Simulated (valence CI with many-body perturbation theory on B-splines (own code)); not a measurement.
No⁷¹⁺: what each term of the Hamiltonian does

Calculated by configuration interaction combined with many-body perturbation theory (CI+MBPT): three valence electrons over a frozen Dirac-Fock core [Ar] 3d10, radial functions for each j: 11 s, 11 p, 9 d, 7 f, 5 g, 2 h, 1 i, with the one-electron correlation potential Σ1 (screened to all orders), the two-electron term Σ2, the three-electron term Σ3, Breit, model QED; selected single and double excitations, second order for the rest (own B-spline code, finite nucleus).

The last digits are not significant, and no measured levels were compared; by estimate large intervals hold to a few tenths of a per cent, small ones and those within an open d or f shell to about a per cent.

Each rung adds one term. CI alone is the Dirac-Coulomb CI over the frozen core; QED comes last and gives the full result, which names the levels. Energies are above (4s^2 4p1/2) J=1/2 on the same rung, in eV.

Levels are named by their leading jj configuration (3d3/2^4 stands for four electrons in 3d with j = 3/2), which in mixed levels can hold well under half, so a name can repeat and another be missing. Letters in brackets count levels of one name in rising energy.

| Level | CI alone | Σ1 | Σ2 | Σ3 | Breit | QED | Full |
| --- | --- | --- | --- | --- | --- | --- | --- |
| (4s 4p1/2^2) J=1/2 | 180.2 | -0.25 | -0.07 | +0.01 | +4.20 | -4.45 | 179.7 |
| (4s^2 4p3/2) J=3/2 | 564.8 | +0.67 | +0.29 | 0.00 | -6.00 | +0.12 | 559.9 |
| (4s 4p1/2 4p3/2) J=3/2 [a] | 721.3 | +0.42 | +0.87 | +0.03 | -1.89 | -4.30 | 716.4 |
| (4s 4p1/2 4p3/2) J=5/2 | 736.1 | +0.43 | +0.50 | +0.02 | -2.18 | -4.29 | 730.6 |
| (4s 4p1/2 4p3/2) J=3/2 [b] | 754.4 | +0.42 | -0.09 | +0.01 | -2.19 | -4.17 | 748.4 |
| (4s 4p1/2 4p3/2) J=1/2 | 757.5 | +0.43 | -0.52 | +0.01 | -1.89 | -4.31 | 751.2 |
| (4s^2 4d3/2) J=3/2 | 835.9 | +0.25 | -0.81 | 0.00 | -6.34 | -1.32 | 827.7 |
| (4p1/2^2 4p3/2) J=3/2 | 933.7 | +0.18 | -0.29 | +0.02 | +1.94 | -8.55 | 927.0 |
| (4s^2 4d5/2) J=5/2 | 942.9 | +0.49 | -0.55 | +0.01 | -8.24 | -0.95 | 933.6 |
| (4s 4p1/2 4d3/2) J=3/2 [a] | 977.9 | 0.00 | +0.62 | +0.04 | -2.29 | -5.64 | 970.6 |
| (4s 4p1/2 4d3/2) J=5/2 | 992.1 | 0.00 | +0.32 | +0.03 | -2.62 | -5.59 | 984.2 |
| (4s 4p1/2 4d3/2) J=1/2 | 1013.4 | 0.00 | -0.72 | +0.01 | -2.31 | -5.59 | 1004.8 |
| (4s 4p1/2 4d3/2) J=3/2 [b] | 1017.7 | +0.01 | -0.77 | 0.00 | -2.30 | -5.68 | 1009.0 |
| (4s 4p1/2 4d5/2) J=5/2 [a] | 1101.2 | +0.24 | +0.04 | +0.03 | -4.12 | -5.34 | 1092.0 |
| (4s 4p1/2 4d5/2) J=7/2 | 1112.9 | +0.25 | -0.22 | +0.03 | -4.53 | -5.31 | 1103.1 |
| (4s 4p1/2 4d5/2) J=5/2 [b] | 1122.0 | +0.25 | -0.35 | 0.00 | -4.24 | -5.35 | 1112.3 |
| (4s 4p1/2 4d5/2) J=3/2 | 1124.4 | +0.24 | -0.63 | +0.01 | -3.96 | -5.41 | 1114.7 |
| (4p1/2^2 4d3/2) J=3/2 | 1184.7 | -0.25 | -0.23 | +0.02 | +1.85 | -10.01 | 1176.1 |
| (4s^2 4f5/2) J=5/2 | 1214.2 | +0.40 | -0.52 | -0.03 | -9.14 | -1.22 | 1203.6 |
| (4s^2 4f7/2) J=7/2 | 1250.1 | +0.59 | -0.56 | -0.04 | -10.28 | -1.13 | 1238.7 |
| (4s 4p3/2^2) J=5/2 | 1293.8 | +1.09 | +0.87 | +0.02 | -8.02 | -4.19 | 1283.6 |
| (4p1/2^2 4d5/2) J=5/2 | 1306.0 | +0.01 | -0.73 | +0.03 | -0.18 | -9.67 | 1295.4 |
| (4s 4p3/2^2) J=1/2 | 1320.9 | +1.10 | +0.25 | 0.00 | -7.80 | -4.18 | 1310.3 |
| (4s 4p3/2^2) J=3/2 | 1326.2 | +1.10 | -0.33 | +0.01 | -7.94 | -4.18 | 1314.8 |
| (4s 4p1/2 4f5/2) J=5/2 [a] | 1370.9 | +0.15 | +0.02 | -0.04 | -5.02 | -5.63 | 1360.4 |
| (4s 4p1/2 4f5/2) J=7/2 | 1383.2 | +0.16 | -0.33 | -0.02 | -5.34 | -5.63 | 1372.0 |
| (4s 4p1/2 4f5/2) J=5/2 [b] | 1390.3 | +0.16 | -0.37 | -0.06 | -5.05 | -5.62 | 1379.4 |
| (4s 4p1/2 4f5/2) J=3/2 | 1391.0 | +0.16 | -0.52 | -0.02 | -4.90 | -5.62 | 1380.1 |
| (4s 4p1/2 4f7/2) J=7/2 [a] | 1409.3 | +0.34 | +0.06 | -0.05 | -6.16 | -5.50 | 1398.0 |
| (4s 4p1/2 4f7/2) J=9/2 | 1421.9 | +0.34 | -0.32 | -0.02 | -6.57 | -5.51 | 1409.8 |
| (4s 4p1/2 4f7/2) J=7/2 [b] | 1425.5 | +0.34 | -0.32 | -0.08 | -6.31 | -5.51 | 1413.6 |

The middle columns are the shifts that each term adds.

Question: How does the ionisation energy move along the ladder, and which term matters most?

Answer: CI alone 5863.5, + Σ1 5866.0, + Σ2 5866.3, + Σ3 5866.2, + Breit 5854.8, + QED 5853.9 eV. The largest step is Breit, -11.4 eV. NIST lists 5850 ± 60 eV (theoretical).

Timing: the calculation behind this took 2 min on one thread of Arm Neoverse V1. The host was shared with other jobs, which can slow a run.
